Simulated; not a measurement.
Values are calculated unless marked as measured or tabulated.
Species: Re2+. Configuration: [Xe] 4f14 5d5 (the NIST ground configuration). Level of theory: non-relativistic Kohn-Sham, BP86, spin-unpolarised, spherical densities, point nucleus; relativity is left out, which matters for an element this heavy (a radial shooting solver on a logarithmic mesh with Libxc functionals).

Local quantities along the radius. ELF = 1/(1 + alpha^2) is the electron localisation function; alpha = (tau - tau_W)/tau_unif compares the Pauli kinetic energy density with that of the uniform gas; s = |grad rho|/(2 (3 pi^2)^(1/3) rho^(4/3)) is the reduced gradient; r v_xc is r times the local exchange-correlation potential (hartree bohr).

r (bohr),ELF,alpha,s,r v_xc
0.0006683,1.000,0.02186,0.3737,-0.08233
0.0007718,1.000,0.02232,0.3756,-0.08873
0.0008914,0.999,0.02286,0.3778,-0.09603
0.001029,0.999,0.02351,0.3804,-0.1043
0.001189,0.999,0.02427,0.3834,-0.1138
0.001373,0.999,0.02519,0.3869,-0.1246
0.001586,0.999,0.02630,0.3910,-0.1367
0.001831,0.999,0.02763,0.3957,-0.1504
0.002115,0.999,0.02927,0.4012,-0.1658
0.002443,0.999,0.03127,0.4077,-0.1830
0.002821,0.999,0.03377,0.4152,-0.2021
0.003258,0.999,0.03690,0.4241,-0.2231
0.003762,0.998,0.04089,0.4345,-0.2462
0.004345,0.998,0.04603,0.4466,-0.2713
0.005018,0.997,0.05279,0.4609,-0.2983
0.005795,0.996,0.06184,0.4777,-0.3269
0.006747,0.994,0.07502,0.4986,-0.3583
0.007791,0.991,0.09268,0.5218,-0.3888
0.008998,0.986,0.1181,0.5487,-0.4192
0.01039,0.976,0.1556,0.5793,-0.4484
0.012,0.957,0.2125,0.6129,-0.4756
0.01386,0.917,0.3002,0.6472,-0.4997
0.01601,0.840,0.4361,0.6772,-0.5199
0.01849,0.709,0.6402,0.6925,-0.5361
0.02135,0.542,0.9190,0.6774,-0.5491
0.02466,0.401,1.223,0.6151,-0.5609
0.02848,0.332,1.417,0.5059,-0.5754
0.03289,0.346,1.374,0.3836,-0.6056
0.03798,0.436,1.138,0.2970,-0.6670
0.04386,0.566,0.8763,0.2700,-0.7475
0.05065,0.673,0.6970,0.2933,-0.8233
0.0585,0.719,0.6251,0.3457,-0.8809
0.06756,0.693,0.6649,0.4066,-0.9153
0.07802,0.591,0.8310,0.4504,-0.9272
0.09011,0.450,1.105,0.4410,-0.9254
0.1041,0.369,1.306,0.3582,-0.9346
0.1202,0.409,1.202,0.2578,-0.9992
0.1388,0.544,0.9147,0.2259,-1.108
0.1603,0.670,0.7023,0.2752,-1.201
0.1851,0.703,0.6506,0.3718,-1.239
0.2138,0.606,0.8069,0.4734,-1.212
0.2469,0.392,1.245,0.4960,-1.140
0.2852,0.277,1.615,0.3469,-1.101
0.3293,0.378,1.284,0.1793,-1.215
0.3803,0.591,0.8319,0.1748,-1.368
0.4392,0.710,0.6383,0.2697,-1.462
0.5073,0.712,0.6354,0.3965,-1.466
0.5858,0.612,0.7962,0.5289,-1.387
0.682,0.421,1.173,0.6250,-1.256
0.7876,0.296,1.540,0.5936,-1.154
0.9096,0.330,1.425,0.4789,-1.137
1.051,0.494,1.013,0.4398,-1.170
1.213,0.631,0.7641,0.5078,-1.180
1.401,0.652,0.7303,0.6380,-1.143
1.618,0.570,0.8679,0.8068,-1.067
1.869,0.418,1.179,1.012,-0.9671
2.158,0.258,1.697,1.268,-0.8573
2.492,0.140,2.481,1.617,-0.7464
2.879,0.069,3.682,2.149,-0.6351
3.324,0.029,5.739,3.035,-0.5161
3.839,0.010,9.829,4.592,-0.3754
4.434,0.003,19.15,7.420,-0.2473
5.121,0.001,43.27,12.85,-0.2285
5.914,0.000,116.2,24.41,-0.2284

On this mesh the ELF has minima near r = 0.028, 0.10, 0.29, 0.79 bohr, which separate the shells, and maxima near 0.059 (0.72), 0.19 (0.70), 0.51 (0.71), 1.4 (0.65).

Timing: the calculation behind this took 0.12 s of wall time on one thread of Arm Neoverse V2. The host was shared, so the time is rough.
